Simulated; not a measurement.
The numbers below are computed, except where a source is named.
Pm I, 61 electrons, occupied as [Xe] 4f5 6s2 (the NIST ground configuration). Code: a radial shooting solver on a logarithmic mesh with Libxc functionals. Model: scalar-relativistic Kohn-Sham, BLYP, spin-polarised, spherical densities, point nucleus; open shells are filled with parallel spins first (spin-orbit coupling, left out, can overturn this in heavy ions).

Normalised radial functions P(r) = r R(r), r in bohr:

r          4f up  5d down
0.001122  0.0000   0.0000
0.001533  0.0000   0.0000
0.002078  0.0000   0.0000
0.002839  0.0000   0.0000
0.003879  0.0000   0.0001
0.005299  0.0000   0.0001
0.007239  0.0000   0.0003
0.00989   0.0000   0.0007
0.0134    0.0001   0.0016
0.01831   0.0002   0.0035
0.02502   0.0006   0.0076
0.03418   0.0018   0.0160
0.04669   0.0052   0.0316
0.06379   0.0144   0.0573
0.08645   0.0363   0.0916
0.1181    0.0863   0.1263
0.1613    0.1857   0.1348
0.2204    0.3540   0.0831
0.3011    0.5857  -0.0376
0.4114    0.8249  -0.1710
0.5575    0.9714  -0.2092
0.7617    0.9594  -0.0865
1.041     0.8035   0.1519
1.422     0.5814   0.3866
1.942     0.3664   0.5198
2.632     0.2069   0.5314
3.596     0.1025   0.4562
4.912     0.0445   0.3349
6.711     0.0160   0.2020
9.169     0.0043   0.0942
12.53     0.0008   0.0319

4f up: eigenvalue -2.874 eV, 0 radial nodes, <r> = 1.04 bohr, 90 % of the charge inside 1.84 bohr. 5d down (empty): eigenvalue -1.356 eV, 2 radial nodes at r = 0.277, 0.862 bohr, <r> = 3.57 bohr, 90 % of the charge inside 6.03 bohr.

Time and hardware: the run behind this took 0.35 s (wall time) on one thread (processor not recorded).
